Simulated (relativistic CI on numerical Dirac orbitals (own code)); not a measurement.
**Th³⁺: 5d photoemission**

Computed with this model: Dirac-Coulomb-Breit CI, KLI orbitals optimised for each configuration, model QED, valence Slater integrals scaled by 0.9, multiplet model of photoemission in the sudden approximation; configurations [Rn] 5f → [Xe] 4f14 5d9 5f 6s2 6p6; 80 K; Lorentzian 0.56 eV and Gaussian 0.6 eV FWHM. Energies are those of the free ion, without screening or charge transfer. The energies are binding energies and can lie tens of eV above those of solids. S is read from ⟨S²⟩ = S(S + 1).

Field parameters in Wybourne normalisation. The field is a parameter set, without covalency.

free ion: ground-state S = 0.50, centroid 117.94 eV. Peaks (eV, height): 112.8 (24), 114.4 (90), 115.3 (100), 118.0 (15), 121.0 (65), 123.2 (39), 135.3 (11).

D3d, B20 = -1580, B40 = 30, B43 = 4500, B60 = 1290, B63 = -1050, B66 = 1610 cm⁻¹: ground-state S = 0.50, centroid 117.94 eV. Peaks (eV, height): 112.9 (27), 114.4 (100), 115.3 (94), 118.1 (15), 121.0 (72), 123.3 (38), 135.5 (11).

Strongest unbroadened transitions for free ion:

| Energy (eV) | Relative strength |
| --- | --- |
| 112.09 | 9.2 |
| 112.77 | 23.7 |
| 113.93 | 19.9 |
| 114.32 | 100.0 |
| 115.11 | 25.8 |
| 115.16 | 49.9 |
| 115.51 | 71.3 |
| 115.91 | 11.6 |
| 116.82 | 14.6 |
| 118.02 | 15.1 |
| 120.87 | 10.2 |
| 120.94 | 80.4 |
| 121.82 | 35.9 |
| 122.01 | 0.8 |
| 122.66 | 18.9 |
| 123.14 | 2.1 |
| 123.29 | 45.2 |
| 135.35 | 16.4 |
